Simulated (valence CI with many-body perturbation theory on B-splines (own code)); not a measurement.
# No⁵³⁺ in brief

Computed by relativistic CI+MBPT: three valence electrons over a frozen Dirac-Fock core [Kr] 4d10, a basis of 8 s, 8 p, 9 d, 9 f, 6 g, 3 h, 2 i functions for each j, with the one-electron correlation potential Σ1, the two-electron term Σ2, the three-electron term Σ3, Breit, model QED; selected CI, second order for the rest (own B-spline code, finite nucleus).

The last digits are not significant, and no measured levels were compared; by estimate large intervals hold to a few tenths of a per cent, small ones and those within an open d or f shell to about a per cent. Core correlation moves these levels by up to 8700 cm⁻¹, and in measured spectra 5 to 20 % of such shifts remained as error; rates that hang on mixing are uncertain with them. Only levels of the ground parity were solved; by the run's estimate the other parity begins above the list, which can be wrong where configurations are misplaced.

Levels are named by their leading jj configuration (3d3/2^4 stands for four electrons in 3d with j = 3/2), which in mixed levels can hold well under half, so a name can repeat and another be missing.

Rates and lifetimes use the calculated energies. Strong lines usually hold to 10 to 20 %, long lifetimes can be off by a factor of two.

Task: What is the ground level?

Result: (4f5/2^3) J=9/2, composition 58 % 4f³ ⁴I° + 34 % 4f³ ²H° + 6 % 4f³ ²G°, g = 0.814.

Task: Name the longest-lived excited levels whose lifetime is computed, and their main decay.

Result: (4f5/2^3) J=5/2 at 114790 cm⁻¹ lives 20.2 ms, mostly by M1 to (4f5/2^3) J=3/2. The lifetime of (4f5/2^3) J=3/2 is too uncertain to give, and may be longer.

Task: How well does LS coupling describe the low levels?

Result: Among the lowest 20 levels the leading LS term, summed over configurations, holds 50 % on average. For single configurations the figures are 50 % in LS and 96 % in jj coupling. Terms mix most in the J = 9/2 level at 233160 cm⁻¹, where the leading one holds 35 %.

Task: What is the ionisation energy?

Result: 3025.3 eV; NIST lists 2950 ± 150 eV (theoretical).

The calculation behind this took 94 s (wall time) on one thread of Arm Neoverse V1. The host was shared with other jobs, which can slow a run.
